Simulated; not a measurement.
Reactions of CH₃Cl₂FMoOS, SMILES `C[O][Mo]([F])(=[S])([Cl])[Cl]`.

Isolated molecules relaxed with PBE0-D4/def2-TZVP; ΔE leaves out vibrations. CCSD(T)/CBS is the MP2 limit (def2-TZVPP, def2-QZVPP) plus CCSD(T) − MP2 in def2-TZVPP, frozen cores. This one scheme is used for every species. Triplets are unrestricted, without spin–orbit coupling. Elements past krypton have def2 core potentials. For Mo outer-core shells are correlated without core-valence functions, which leaves a few kJ/mol of doubt a bond. Each species was taken in one conformer, which may not be the lowest.

**Question.** Order these by ΔE at CCSD(T)/CBS, lowest first. (Estimate.)
A. `C[O][Mo]([F])(=[S])([Cl])[Cl]` + H₂O → `[OH][Mo]([F])(=[S])([Cl])[Cl]` + CH₃OH
B. `C[O][Mo]([F])(=[S])([Cl])[Cl]` + `C=C([SiH3])S` → `C=C([SiH3])SC` + `[OH][Mo]([F])(=[S])([Cl])[Cl]`
C. `C[O][Mo]([F])(=[S])([Cl])[Cl]` → `[CH2]` (triplet) + `[OH][Mo]([F])(=[S])([Cl])[Cl]`
D. `C[O][Mo]([F])(=[S])([Cl])[Cl]` + H–F → `[F][Mo]([F])(=[S])([Cl])[Cl]` + CH₃OH

**Answer.** B (-18.2 kJ/mol), D (+20.7 kJ/mol), A (+39.7 kJ/mol), C (+414.4 kJ/mol).

Largest T1 diagnostic: 0.024, for `C[O][Mo]([F])(=[S])([Cl])[Cl]`.

Wall-clock times of runs on species here: PBE0-D4/def2-TZVP vibrational analysis (8 runs), 0.8 s to 3.2 min each. They ran on 2 to 8 threads of various AMD EPYC and Arm Neoverse processors (where recorded), plus one NVIDIA H100 GPU for one of the runs. Some shared hosts and GPUs; development build.
